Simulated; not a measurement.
Ionisation ladder of berkelium, from Bk to Bk21+. Each ion is in the ground configuration listed by NIST, and IE = E(next ion) - E(this ion). Calculated with a radial shooting solver on a logarithmic mesh with Libxc functionals: Dirac Kohn-Sham, PBE, spin-unpolarised, spherical densities, finite nucleus; open shells fill j = l - 1/2 first; Fermi nuclear charge, rms radius 5.82 fm (estimated from 0.836 A^(1/3) + 0.57 fm).

\begin{tabular}{lrrrrrrr}
species & configuration & IE, Delta-SCF (eV) & -e(HOMO) (eV) & HOMO & IE, NIST (eV) & kind & error (eV) \\ \hline
Bk & [Rn] 5f9 7s2 & 6.520 & 2.628 & 5f7/2 & 6.198 & exp. & +0.322 \\
Bk+ & [Rn] 5f9 7s1 & 12.148 & 9.103 & 5f7/2 & 11.9 & semi-emp. & +0.248 \\
Bk2+ & [Rn] 5f9 & 23.422 & 16.571 & 5f7/2 & 21.6 & semi-emp. & +1.822 \\
Bk3+ & [Rn] 5f8 & 38.250 & 30.573 & 5f7/2 & 36.0 & semi-emp. & +2.250 \\
Bk4+ & [Rn] 5f7 & 54.501 & 46.161 & 5f7/2 & 56 & theory & -1.499 \\
Bk5+ & [Rn] 5f6 & 73.851 & 64.826 & 5f5/2 & 70 & theory & +3.751 \\
Bk6+ & [Rn] 5f5 & 92.587 & 83.052 & 5f5/2 & 90 & theory & +2.587 \\
Bk7+ & [Rn] 5f4 & 121.52 & 102.28 & 5f5/2 & 114 & theory & +7.5 \\
Bk8+ & [Hg] 5f6 6p3 & 124.69 & 111.67 & 5f5/2 & 130 & theory & -5.3 \\
Bk9+ & [Hg] 5f6 6p2 & 138.58 & 128.25 & 5f5/2 & 147 & theory & -8.4 \\
Bk10+ & [Hg] 5f5 6p2 & 159.82 & 149.06 & 5f5/2 & 171 & theory & -11.2 \\
Bk11+ & [Hg] 5f4 6p2 & 181.86 & 170.71 & 5f5/2 & 195 & theory & -13.1 \\
Bk12+ & [Hg] 5f3 6p2 & 204.66 & 193.14 & 5f5/2 & 218 & theory & -13.3 \\
Bk13+ & [Hg] 5f2 6p2 & 235.24 & 216.31 & 5f5/2 & 240 & theory & -4.8 \\
Bk14+ & [Hg] 5f2 6p1 & 253.63 & 236.68 & 5f5/2 & 259 & theory & -5.4 \\
Bk15+ & [Hg] 5f2 & 269.78 & 257.41 & 5f5/2 & 279 & theory & -9.2 \\
Bk16+ & [Hg] 5f1 & 294.97 & 282.27 & 5f5/2 & 303 & theory & -8.0 \\
Bk17+ & [Hg] & 344.85 & 334.68 & 6s1/2 & 339 & theory & +5.8 \\
Bk18+ & [Xe] 4f14 5d10 6s1 & 365.34 & 355.05 & 6s1/2 & 361 & theory & +4.3 \\
Bk19+ & [Xe] 4f14 5d10 & 498.23 & 483.25 & 5d5/2 & 497 & theory & +1.2 \\
Bk20+ & [Xe] 4f14 5d9 & 528.48 & 513.29 & 5d5/2 & 526 & theory & +2.5 \\
Bk21+ & [Xe] 4f14 5d8 & 559.12 & 543.73 & 5d5/2 & 557 & theory & +2.1 \\
\end{tabular}

Reference values: NIST Atomic Spectra Database (exp. = measured, semi-emp. = semi-empirical, theory = theoretical value adopted there). Errors are taken from the NIST values before rounding. The ionisation energy per charge of the ion left behind rises most, in proportion, at Bk19+ ([Xe] 4f14 5d10), from 19.228 to 24.912 eV. Against the entries that are not theoretical the mean signed error is +5.5 % and the largest +8.4 %. Spin polarisation and multiplet splitting are left out, so open shells lie too high by an amount that depends on their filling.

Beside tabulated values, note that spin-unpolarised runs miss the spin-polarisation part of the exchange energy of open shells.

Run times: 23 timed runs behind this took 0.16 to 0.3 s of wall time each (median 0.21 s), on one thread (processor not recorded).
